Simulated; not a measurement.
Reactions of `C[SiH](F)Br`.

Computed with an electronic-structure code on PBE0-D4/def2-TZVP structures; ΔE is electronic, products minus reactants. CCSD(T)/CBS adds triple-zeta CCSD(T) − MP2 to the extrapolated MP2 energy (def2 sets, frozen cores). This one scheme is used for every species, atoms too. Functionals use def2-TZVPP. No spin–orbit coupling; open shells (•) take unrestricted orbitals. Spin–orbit coupling would lower the free atoms: a little for C, F, Si; clearly for Br. For Br outer-core shells are correlated without core-valence functions, so the limit isn't a true one: a few kJ/mol of doubt a bond, and 10 to 20 or more in all where bonds break to atoms. Scalar relativity is left out up to krypton. Each species was taken in one conformer, which may not be the lowest. Close contacts that the SMILES don't draw, and that count in the energies: Br···B 2.66 Å in `B[SiH](F)Br`.

```
                                                  reaction  B2PLYP (kcal/mol)  MP2/CBS(def2) (kcal/mol)  CCSD/CBS(def2) (kcal/mol)  PBE0-D4 (kcal/mol)  CCSD(T)/CBS(def2) (kcal/mol)
                 `C[SiH](F)Br` + BH₃ → `B[SiH](F)Br` + CH₄                6.2                       7.7                        7.6                 3.2                           6.5
                 `C[SiH](F)Br` + NH₃ → `C[SiH](N)Br` + H–F               20.2                      17.9                       19.1                17.8                          18.6
                `C[SiH](F)Br` → Br• + C• + F• + 4 H• + Si•              683.9                     708.9                      687.7               689.1                         696.2
`C[SiH](F)Br` + `O[SiH](O)S` → `C[SiH](F)S[SiH](O)O` + HBr                5.9                       5.2                        6.1                 4.1                           5.2
           `C[SiH](F)Br` + `O=CO` → `O=CO[SiH](F)Br` + CH₄              -20.0                     -20.4                      -20.3               -17.6                         -20.2
                 `C[SiH](F)Br` + H–F → `F[SiH](F)Br` + CH₄              -35.6                     -33.1                      -33.9               -31.8                         -33.3
```

Largest T1 diagnostic: 0.016, for `O=CO`.

Wall times of runs on species here (2 to 14 atoms): PBE0-D4/def2-TZVPP single point (13 runs), 0.15 to 6 s each on 2 to 4 threads, plus one NVIDIA H100 GPU for one of the runs; PBE0-D4/def2-TZVP relaxation (13 runs), 0.76 to 82 s each on 2 to 4 threads, plus one NVIDIA H100 GPU for one of the runs; CCSD(T)/def2-TZVPP single point (13 runs), 0.25 s to 5.4 min each on 2 to 4 threads, plus one NVIDIA H100 GPU for one of the runs; PBE0-D4/def2-TZVP vibrational analysis (11 runs), 1.2 s to 2.3 min each on 2 to 4 threads. They ran on various AMD EPYC, Arm Neoverse and Intel Xeon processors (where recorded). Some hosts and some GPUs were shared with other jobs. The program was a development build.
